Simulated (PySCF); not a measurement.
**Dipole polarisabilities along the halogens, charge +1**

Calculated with PySCF 2.14 for the ground configurations, without spin-orbit coupling: coupled response for Hartree-Fock and DFT. Mean α in bohr³, C₆ of like pairs in atomic units.

```csv
species,α UHF,α PBE,α PBE0,C₆ UHF,C₆ PBE,C₆ PBE0
"F⁺ [He] 2s2 2p4 (aug-cc-pCVTZ-DK with one added diffuse shell each of s, p, d, f type, spin-free X2C)",1.730,1.892,1.832,3.170,3.560,3.419
"Cl⁺ [Ne] 3s2 3p4 (aug-cc-pCVTZ-DK with one added diffuse shell each of s, p, d, f type, spin-free X2C)",8.564,8.823,8.675,40.49,41.92,41.06
"I⁺ [Kr] 4d10 5s2 5p4 (aug-cc-pwCVTZ-DK3 with one added diffuse shell each of s, p, d, f type, spin-free X2C)",20.10,20.62,20.25,174.9,179.3,175.7
"At⁺ [Xe] 4f14 5d10 6s2 6p4 (aug-cc-pwCVTZ-DK3 with one added diffuse shell each of s, d, f type, spin-free X2C)",23.58,n/a,n/a,236.4,n/a,n/a
```

The values depend on the diffuse functions of the basis.
